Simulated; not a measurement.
Input:

Input:
```yaml
crystal:
  periodic: [false, false, false]
  atoms:
    - {symbol: Ga, position_ang: [-0.00000000, -0.00000000, -0.77799776]}
    - {symbol: Cl, position_ang: [0.00000000, 0.00000000, 1.41870179]}
basis:
  gaussian:
    orbitals: def2-TZVPD
hamiltonian:
  xc: {name: PBE0}
total_charge: 1
magnetization: {spin_polarized: true, initial_magnetization: 1}
```

Q: What final total energy does it print?

A: -2384.36881 Eh (PBE0/def2-TZVPD). The basis has 100 functions.

This state (charge 1, doublet) is run at the relaxed geometry of the species with charge 0 and multiplicity 3.
